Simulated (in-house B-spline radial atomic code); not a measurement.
Successive ionisation energies of plutonium; each step leads to the configuration of the next row (after the last: [Kr] 4d3/2(4) 4d5/2(2)). Dirac energy differences include first-order Breit, QED and recoil terms. NIST's values go from ground level to ground level; the uncertainty of those that are theory runs from under 0.1 % in few-electron ions to several per cent in heavy many-electron ones. Computed with a radial B-spline atomic code at the basis-set limit: Dirac-Hartree-Fock, jj configuration that fills j = l - 1/2 first, finite nuclei.

A number in brackets counts the electrons of a j subshell.

```tsv
ion	configuration	ionisation energy (eV)	tabulated value (eV)	computed minus tabulated (eV)	highest orbital	largest mean radius (bohr)
Pu36+	[Kr] 4d10 4f5/2(6) 4f7/2(6)	1567.5	1500	67.5	4f7/2	0.33679
Pu37+	[Kr] 4d10 4f5/2(6) 4f7/2(5)	1635.5	1580	55.5	4f7/2	0.33475
Pu38+	[Kr] 4d10 4f5/2(6) 4f7/2(4)	1704.4	1660	44.4	4f7/2	0.33271
Pu39+	[Kr] 4d10 4f5/2(6) 4f7/2(3)	?	?	?	?	?
Pu40+	[Kr] 4d10 4f5/2(6) 4f7/2(2)	1845.5	1820	25.5	4f7/2	0.32868
Pu41+	[Kr] 4d10 4f5/2(6) 4f7/2(1)	1917.6	1890	27.6	4f7/2	0.32668
Pu42+	[Kr] 4d10 4f5/2(6)	2014.4	1990	24.4	4f5/2	0.32486
Pu43+	[Kr] 4d10 4f5/2(5)	?	?	?	?	?
Pu44+	[Kr] 4d10 4f5/2(4)	?	?	?	?	?
Pu45+	[Kr] 4d10 4f5/2(3)	2241.2	2230	11.2	4f5/2	0.32001
Pu46+	[Kr] 4d10 4f5/2(2)	2318.8	2310	8.8	4f5/2	0.3184
Pu47+	[Kr] 4d10 4f5/2(1)	2397.5	2390	7.5	4f5/2	0.3168
Pu48+	[Kr] 4d10	2774.1	2774	0.1	4d5/2	0.3152
Pu49+	[Kr] 4d3/2(4) 4d5/2(5)	2847.1	2844	3.1	4d5/2	0.31392
Pu50+	[Kr] 4d3/2(4) 4d5/2(4)	2920.6	2918	2.6	4d5/2	0.31264
Pu51+	[Kr] 4d3/2(4) 4d5/2(3)	2994.8	2997	-2.2	4d5/2	0.31138
```

**Question.** Fill in the row of Pu39+.

**Answer.** ionisation energy (eV): 1774.4; tabulated value (eV): 1740; computed minus tabulated (eV): 34.4; highest orbital: 4f7/2; largest mean radius (bohr): 0.33069.

**Question.** Fill in the row of Pu43+.

**Answer.** ionisation energy (eV): 2089.0; tabulated value (eV): 2070; computed minus tabulated (eV): 19.0; highest orbital: 4f5/2; largest mean radius (bohr): 0.32324.

**Question.** Fill in the row of Pu44+.

**Answer.** ionisation energy (eV): 2164.6; tabulated value (eV): 2150; computed minus tabulated (eV): 14.6; highest orbital: 4f5/2; largest mean radius (bohr): 0.32162.

Time and hardware: 17 timed runs behind this needed 0.43 to 1.7 s of wall time each (median 0.68 s), on one thread (processor not recorded).
